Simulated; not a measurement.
A set of 12 reactions (redistribution), with CCSD(T)/CBS values in kJ/mol:

```json
{"reaction": "`OC[SiH2][SiH3]` + `OC(S)O[SiH3]` → `OC[SiH2]S` + `OC([SiH3])O[SiH3]`", "ΔE": "-82.4"}
{"reaction": "`[F][Al]([Cl])[Cl]` + `C#[C][GaH2]` → `C#[C][Al]([Cl])[Cl]` + `[F][GaH2]`", "ΔE": "61.6"}
{"reaction": "`C[S][Sn][OH]` + `BC(=C)SC` → `C[S][Sn][S]C` + `BC(=C)O`", "ΔE": "7.3"}
{"reaction": "`CC[Si]OC` + `CC(C)BO` → `CC[SiH]` + `COB(O)C(C)C`", "ΔE": "7.2"}
{"reaction": "`C[S][Sn][OH]` + `F[SiH2][GeH3]` → `[OH][Sn][F]` + `CS[SiH2][GeH3]`", "ΔE": "50.4"}
{"reaction": "`C[CH2][Al]([SiH3])[Cl]` + `F[SiH]1[AlH][SiH2]1` → `[F][Al]([SiH3])[Cl]` + `CC[SiH]1[AlH][SiH2]1`", "ΔE": "-61.6"}
{"reaction": "`C[O][GeH2][C]#N` + `[CH3][Ga]([CH3])[SeH]` → `C[O][GeH2][SeH]` + `[CH3][Ga]([CH3])[C]#N`", "ΔE": "9.4"}
{"reaction": "`[NH2][Ti]([Cl])([Cl])[Cl]` + `CC1=CC(C(F)(F)F)=[O+][Ga-]([CH3])([CH3])[O]1` → `CC1=CC(C(F)(F)F)=[O+][Ti-]([Cl])([Cl])([Cl])[O]1` + `[CH3][Ga]([CH3])[NH2]`", "ΔE": "37.7"}
{"reaction": "`[NH]=[Ta]([NH2])([OH])[OH]` + `[O]=[W]([F])([Cl])([Cl])[Cl]` → `[NH]=[Ta]([NH2])([OH])[Cl]` + `[O]=[W]([OH])([F])([Cl])[Cl]`", "ΔE": "-28.1"}
{"reaction": "`COBCN` + `N[Si](N)(F)[SiH3]` → `NBCN` + `CO[Si](N)(F)[SiH3]`", "ΔE": "-30.1"}
{"reaction": "`CB[SiH2]BC` + `OB[CH2][AlH2]` → `CB[SiH2][AlH2]` + `CBCBO`", "ΔE": "-26.3"}
{"reaction": "`NB([SiH3])CF` + `[F][AlH][GeH3]` → `N[B]([SiH3])[GeH3]` + `F[CH2][AlH][F]`", "ΔE": "59.4"}
```

Isolated molecules relaxed with PBE0-D4/def2-TZVP; ΔE leaves out vibrations. CCSD(T)/CBS is the MP2 limit (def2-TZVPP, def2-QZVPP) plus CCSD(T) − MP2 in def2-TZVPP, frozen cores. This one scheme is used for every species. DFT in def2-TZVPP. B3LYP here is the variant with VWN-RPA as its local correlation; programs differ in this. Elements past krypton have def2 core potentials. For Ga, Ge, Se, Sn, Ta, Ti, W outer-core shells are correlated without core-valence functions, which leaves a few kJ/mol of doubt a bond. Scalar relativity is left out up to krypton. Each species was taken in one conformer, which may not be the lowest. Close contacts that the SMILES don't draw, and that count in the energies: H···Al 1.93 Å in `F[SiH]1[AlH][SiH2]1`.

Question: Give the mean, mean absolute and largest difference (level minus CCSD(T)/CBS, kJ/mol) for: PBE-D4, r2SCAN-D4, ωB97X-V, ωB97M-V, B2PLYP, PBE0, B3LYP, HF/def2-TZVPP, MP2/def2-TZVPP, CCSD/def2-TZVPP, CCSD(T)/def2-TZVPP, HF/def2-QZVPP, MP2/def2-QZVPP, HF/CBS(def2). (Estimate.)

Answer: Computed: 
```json
{"level": "PBE-D4", "mean": "-0.3", "mean absolute": "6.2", "largest": "16.8"}
{"level": "r2SCAN-D4", "mean": "0.1", "mean absolute": "3.8", "largest": "-9.1"}
{"level": "ωB97X-V", "mean": "-0.5", "mean absolute": "4.1", "largest": "15.1"}
{"level": "ωB97M-V", "mean": "0.0", "mean absolute": "3.7", "largest": "12.2"}
{"level": "B2PLYP", "mean": "0.8", "mean absolute": "2.8", "largest": "10.0"}
{"level": "PBE0", "mean": "0.2", "mean absolute": "5.3", "largest": "11.7"}
{"level": "B3LYP", "mean": "0.7", "mean absolute": "3.6", "largest": "10.2"}
{"level": "HF/def2-TZVPP", "mean": "-1.3", "mean absolute": "9.2", "largest": "21.2"}
{"level": "MP2/def2-TZVPP", "mean": "1.6", "mean absolute": "4.1", "largest": "17.1"}
{"level": "CCSD/def2-TZVPP", "mean": "0.3", "mean absolute": "3.8", "largest": "15.1"}
{"level": "CCSD(T)/def2-TZVPP", "mean": "0.3", "mean absolute": "2.8", "largest": "10.1"}
{"level": "HF/def2-QZVPP", "mean": "-1.1", "mean absolute": "8.5", "largest": "20.1"}
{"level": "MP2/def2-QZVPP", "mean": "1.5", "mean absolute": "3.6", "largest": "10.9"}
{"level": "HF/CBS(def2)", "mean": "-1.1", "mean absolute": "8.4", "largest": "19.9"}
```

The largest T1 diagnostic in the set is 0.025, for `[NH2][Ti]([Cl])([Cl])[Cl]` (customary mark 0.02).

CCSD(T)/CBS is a level of theory with its own doubt, and the functionals carry their triple-zeta basis error, so these figures describe this set and don't rank the functionals.

Wall-clock times of runs on species here (4 to 23 atoms): PBE-D4/def2-TZVPP single point (47 runs), 0.5 to 13 s each on 2 to 11 threads, plus one NVIDIA H100 GPU for 5 of the runs; r2SCAN-D4/def2-TZVPP single point (47 runs), 1 to 18 s each on 2 to 11 threads, plus one NVIDIA H100 GPU for 5 of the runs; wB97X-V/def2-TZVPP single point (47 runs), 1.4 to 32 s each on 2 to 11 threads, plus one NVIDIA H100 GPU for 5 of the runs; CCSD(T)/def2-QZVPP single point (3 runs), 7 to 86 s each on 2 to 4 threads, plus one NVIDIA H100 GPU for one of the runs; PBE0-D4/def2-TZVP relaxation (47 runs), 3.8 s to 2 min each on 2 to 11 threads, plus one NVIDIA H100 GPU for 7 of the runs; PBE0-D4/def2-TZVP vibrational analysis (33 runs), 8 s to 6.5 min each on 2 to 4 threads, plus one NVIDIA H100 GPU for 2 of the runs. They ran on various AMD EPYC, Arm Neoverse and Intel Xeon processors (where recorded). Some hosts and some GPUs were shared, so the times are rough. The program was a development build.
